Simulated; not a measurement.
Values are calculated unless marked as measured or tabulated.
C2+, 4 electrons, occupied as 1s1.5 2s2 3d0.5 (fractional occupations, a model configuration).

Level of theory: scalar-relativistic Kohn-Sham, LDA (Slater exchange, Perdew-Wang correlation), spin-polarised, spherical densities, finite nucleus; open shells are filled with parallel spins first; Fermi nuclear charge, rms radius 2.4702 fm (a radial shooting solver on a logarithmic mesh with Libxc functionals).

Energy parts (eV):
| part | energy |
|---|---|
| total | -828.376 |
| kinetic | 824.956 |
| electron-nucleus | -1812.077 |
| Hartree | 246.808 |
| exchange-correlation | -88.063 |

Orbitals (lengths in bohr, moments of r in powers of bohr; r(max) is where P^2 peaks):
orbital	occ.	eigenvalue (eV)	<r>	<1/r>	r(max)
1s up	1	-343.2823	0.2631	5.769	0.1715
1s down	0.5	-333.2403	0.2663	5.711	0.1729
2s up	1	-47.6211	1.266	1.153	1.050
2s down	1	-46.8006	1.274	1.147	1.060
3d up	0.5	-10.4482	3.419	0.3490	2.883
3d down	0	-9.8134	3.467	0.3466	2.870

The highest occupied level is 3d up at -10.448 eV. Spin moment in Bohr magnetons: 1. The electron density at the nucleus is 106.1 e/bohr^3 (large components only).

The run behind this took 0.07 s of wall time on one thread (processor not recorded).
